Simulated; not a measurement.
Consider the redistribution: `[OH][InH][ZnH]` + `CB(C)F` → `[OH][InH][F]` + `C[B](C)[ZnH]`.

Calculated with an electronic-structure code (gas phase, PBE0-D4/def2-TZVP geometries, no zero-point term in ΔE). CBS: MP2 limit from def2 TZ/QZ plus the TZ coupled-cluster correction, frozen cores. DFT in def2-TZVPP. Elements past krypton have def2 core potentials. For In outer-core shells are correlated without core-valence functions, which leaves a few kJ/mol of doubt a bond. Scalar relativity is left out up to krypton. One conformer a species, not always the lowest.

`[OH][InH][ZnH]`:

Cartesian coordinates in Å:
```
O -0.010 -0.424 -1.828
In 0.431 -0.509 0.128
Zn -0.815 1.359 1.412
H 0.432 -1.102 -2.345
H 1.532 -1.813 0.451
H -1.570 2.489 2.183
```

`CB(C)F`:

```xyz
10

C     0.066    0.467   -1.315
B     0.224    0.449    0.240
C    -0.199   -0.734    1.170
F     0.761    1.527    0.820
H    -0.793   -0.113   -1.659
H     0.953   -0.015   -1.749
H     0.017    1.476   -1.728
H    -1.249   -0.581    1.452
H     0.376   -0.772    2.097
H    -0.155   -1.705    0.671
```

`[OH][InH][F]`:

Cartesian coordinates in Å:
```
O 0.282 -0.632 -1.272
In -0.039 0.229 0.467
F 1.709 0.519 1.266
H -0.521 -0.825 -1.760
H -1.430 0.709 1.299
```

`C[B](C)[ZnH]`:

```xyz
11

C     1.383   -0.085    0.557
B     0.005    0.038   -0.178
C    -1.213   -0.793    0.352
Zn   -0.252    1.425   -1.735
H     2.263    0.082   -0.070
H     1.393    0.745    1.283
H     1.515   -1.007    1.133
H    -1.766   -0.105    1.014
H    -0.946   -1.666    0.957
H    -1.939   -1.087   -0.410
H    -0.441    2.453   -2.903
```

CCSD(T)/CBS gives +196.1 kJ/mol.

(1) Another level gave +200.2 kJ/mol. Which?
A. HF/def2-TZVPP
B. CCSD(T)/def2-TZVPP
C. CCSD/def2-TZVPP
D. PBE/def2-TZVPP

Largest T1 diagnostic among the species: 0.017.

## Answers

(1) B. CCSD(T)/def2-TZVPP 200.2, PBE 193.3, CCSD/def2-TZVPP 205.3, HF/def2-TZVPP 226.9 kJ/mol.

From PBE to PBE0 (25 % exact exchange), in def2-TZVPP and without D4, ΔE moves by +10.5 kJ/mol. The D4 term adds −3.9 kJ/mol with B3LYP and −2.1 kJ/mol with PBE0; it sums over pairs of atoms, weighted by their polarisabilities, and B3LYP, whose exchange is more repulsive, gets the larger term. In def2-TZVPP, CCSD(T) changes the Hartree–Fock value by −26.7 kJ/mol (the triples alone add −5.1 kJ/mol) and MP2 by −27.2 kJ/mol.

B3LYP here is the variant with VWN-RPA as its local correlation; programs differ in this.

Wall times of runs on species here (5 to 11 atoms): PBE0-D4/def2-TZVPP single point (4 runs), 1.4 to 2.7 s each on 2 to 4 threads; PBE0-D4/def2-TZVP relaxation (4 runs), 9 to 30 s each on 2 to 4 threads; CCSD(T)/def2-TZVPP single point (2 runs), 11 to 42 s each on 2 to 4 threads, plus one NVIDIA H100 GPU for one of the runs; PBE0-D4/def2-TZVP vibrational analysis (3 runs), 57 s to 2.2 min each on 4 threads. They ran on various AMD EPYC and Arm Neoverse processors (where recorded). Some hosts and some GPUs were shared with other jobs. The program was a development build.
